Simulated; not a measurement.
Values are calculated unless marked as measured or tabulated.
Kinetic energies: the exact non-interacting value of the Kohn-Sham orbitals and orbital-free approximations, as 100 (|E| - |E exact|)/|E exact|, negative where the magnitude is too small. Species: S4+ [Ne] 3s2; No [Rn] 5f14 7s2; Lr3+ [Rn] 5f14. Code: a radial shooting solver on a logarithmic mesh with Libxc functionals. Model: non-relativistic Kohn-Sham, r2SCAN, spin-polarised, spherical densities, point nucleus; meta-GGA in the generalised Kohn-Sham scheme. Every spin shell is full or empty, so the densities are truly spherical. Functionals are evaluated on that one density, not self-consistently.

functional           S4+       No     Lr3+
exact (hartree)  393.410  32789.1  33556.2
Thomas-Fermi       -7.30    -4.25    -4.24
von Weizsacker    -38.30   -67.38   -67.48
TF + vW           +54.40   +28.37   +28.28
TF + vW/9          -0.44    -0.63    -0.62
TF + vW/5          +5.04    +2.27    +2.27
LC94               +0.24    +0.05    +0.05
Perdew 92          -0.43    -0.62    -0.62
Thakkar            +0.04    -0.83    -0.83
Pearson            -1.55    -0.75    -0.75
LKT               +31.34   +14.54   +14.49
PG1               +25.46   +11.31   +11.27

Run times: 3 timed runs behind this took 0.18 to 0.52 s of wall time each, on one thread (processor not recorded).
